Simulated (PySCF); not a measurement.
**Optical rotation: `C#C[C@@H](SC)[S@](C)=O`, C5H8OS2**

Molfile (atoms numbered from 1):
```
C5H8OS2
     RDKit          3D

 16 15  0  0  0  0  0  0  0  0999 V2000
   -2.6016   -1.6716   -0.0323 C   0  0  0  0  0  0  0  0  0  0  0  0
   -1.4573   -1.3164   -0.0033 C   0  0  0  0  0  0  0  0  0  0  0  0
   -0.1100   -0.8434    0.0310 C   0  0  1  0  0  0  0  0  0  0  0  0
    0.4157   -0.1731   -1.5852 S   0  0  0  0  0  0  0  0  0  0  0  0
    2.2153   -0.3090   -1.3828 C   0  0  0  0  0  0  0  0  0  0  0  0
    0.0275    0.4380    1.4434 S   0  0  0  0  0  4  0  0  0  0  0  0
   -0.9981    1.7163    0.6236 C   0  0  0  0  0  0  0  0  0  0  0  0
    1.4059    0.9279    1.3955 O   0  0  0  0  0  0  0  0  0  0  0  0
   -3.5938   -2.0102   -0.0557 H   0  0  0  0  0  0  0  0  0  0  0  0
    0.5868   -1.6374    0.3059 H   0  0  0  0  0  0  0  0  0  0  0  0
    2.5140    0.2110   -0.4786 H   0  0  0  0  0  0  0  0  0  0  0  0
    2.4985   -1.3579   -1.3489 H   0  0  0  0  0  0  0  0  0  0  0  0
    2.6542    0.1669   -2.2535 H   0  0  0  0  0  0  0  0  0  0  0  0
   -0.9768    2.6017    1.2500 H   0  0  0  0  0  0  0  0  0  0  0  0
   -0.5807    1.9357   -0.3545 H   0  0  0  0  0  0  0  0  0  0  0  0
   -2.0071    1.3303    0.5378 H   0  0  0  0  0  0  0  0  0  0  0  0
  1  2  3  0
  2  3  1  0
  3  4  1  0
  4  5  1  0
  3  6  1  0
  6  7  1  6
  6  8  2  0
  1  9  1  0
  3 10  1  1
  5 11  1  0
  5 12  1  0
  5 13  1  0
  7 14  1  0
  7 15  1  0
  7 16  1  0
M  END
```

Computed, not measured: PySCF 2.14.0, TDDFT wB97X-D/def2-SVPD circular dichroism and optical rotation, one conformer, gas phase. Geometry: GFN2-xTB.

The molecule is flexible and this is one conformer; a measurement averages over conformers.

Stereocentres: C3 S, S6 S.

Task: Give the optical rotatory dispersion at 633, 589.3, 546, 436, 405, 365, 355 nm.

Result: [α] in deg dm⁻¹ (g/mL)⁻¹:
```csv
λ (nm),origin-invariant length gauge,modified velocity gauge,length gauge (centre of mass),isotropic polarisability (au)
633,-13.8,+4.8,-14.2,107.6
589.3,-16.1,+5.9,-16.7,108.1
546,-19.1,+7.5,-20.0,108.7
436,-32.3,+16.8,-34.5,111.4
405,-38.6,+22.9,-41.7,112.7
365,-49.5,+37.8,-55.0,115.0
355,-52.7,+44.0,-59.3,115.8
```

Where the gauges differ in sign the basis doesn't settle the rotation.

The first excitation lies at 5.16 eV (240 nm) with R = +4.8 × 10⁻⁴⁰ esu² cm² (velocity form).

Cost: the PySCF run behind this (16 atoms in its input) took 3.8 min of wall time on one thread of Arm Neoverse N1, with a peak memory of 1.1 GiB. The host was shared with other jobs.
